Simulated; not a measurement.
Reactions of `BN([SiH3])[SiH2]C`.

Program: an electronic-structure code. Geometries: PBE0-D4/def2-TZVP. ΔE: electronic, gas phase. CBS: MP2 limit from def2 TZ/QZ plus the TZ coupled-cluster correction, frozen cores. This one scheme is used for every species. DFT in def2-TZVPP. B3LYP here is the variant with VWN-RPA as its local correlation; programs differ in this. For Br, Ge outer-core shells are correlated without core-valence functions, which leaves a few kJ/mol of doubt a bond. Scalar relativity is left out up to krypton. One conformer a species, not always the lowest.

```
                                                                               reaction  CCSD(T)/CBS(def2) (kcal/mol)
                                  `BN([SiH3])[SiH2]C` + `BS` → `BS[SiH2]C` + `BN[SiH3]`                          -1.4
                  `BN([SiH3])[SiH2]C` + `OC[SiH2]Br` → `BOC[SiH2]Br` + `C[SiH2]N[SiH3]`                          -4.5
                    `BN([SiH3])[SiH2]C` + `CC(C)BCl` → `BN([SiH3])[SiH2]Cl` + `CBC(C)C`                             ?
`BN([SiH3])[SiH2]C` + `N=[C]1[CH2][GeH2]1` → `[SiH3]/N=[C]1/[CH2][GeH2]1` + `BN[SiH2]C`                          -2.1
                        `BN([SiH3])[SiH2]C` + `CC(N)F` → `C[SiH2]C(N)F` + `BN(C)[SiH3]`                          30.1
        `BN([SiH3])[SiH2]C` + `[CH3][AlH][GeH3]` → `[SiH3][AlH][GeH3]` + `BN(C)[SiH2]C`                          26.9
      `BN([SiH3])[SiH2]C` + `C[SiH](O)[SiH3]` → `B[SiH](O)[SiH3]` + `C[SiH2]N(C)[SiH3]`                          56.6
                 `BN([SiH3])[SiH2]C` + `[NH2][AlH2]` → `C[SiH2][NH][AlH2]` + `BN[SiH3]`                          -2.0
                            `BN([SiH3])[SiH2]C` + `C#CC` → `BC#C` + `C[SiH2]N(C)[SiH3]`                             ?
                `BN([SiH3])[SiH2]C` + `OC(O)[SiH3]` → `OC([SiH3])O[SiH3]` + `BN[SiH2]C`                             ?
```

Q: Fill in the missing values. (An estimate is asked.)

A: The calculation gave: `BN([SiH3])[SiH2]C` + `CC(C)BCl` → `BN([SiH3])[SiH2]Cl` + `CBC(C)C`: -0.5 kcal/mol; `BN([SiH3])[SiH2]C` + `C#CC` → `BC#C` + `C[SiH2]N(C)[SiH3]`: +33.3 kcal/mol; `BN([SiH3])[SiH2]C` + `OC(O)[SiH3]` → `OC([SiH3])O[SiH3]` + `BN[SiH2]C`: -9.7 kcal/mol.

Largest T1 diagnostic: 0.015, for `BS`.

Wall times of runs on species here (5 to 16 atoms): PBE0-D4/def2-TZVPP single point (28 runs), 0.55 to 16 s each on 2 to 4 threads, plus one NVIDIA H100 GPU for 2 of the runs; PBE0-D4/def2-TZVP relaxation (28 runs), 4.1 s to 2.2 min each on 2 to 4 threads, plus one NVIDIA H100 GPU for 3 of the runs; CCSD(T)/def2-TZVPP single point (28 runs), 1.5 s to 13 min each on 2 to 4 threads, plus one NVIDIA H100 GPU for 4 of the runs; PBE0-D4/def2-TZVP vibrational analysis (22 runs), 8 s to 7.1 min each on 2 to 4 threads, plus one NVIDIA H100 GPU for 3 of the runs. They ran on various AMD EPYC, Arm Neoverse and Intel Xeon processors (where recorded). Some hosts and some GPUs were shared with other jobs. The program was a development build.
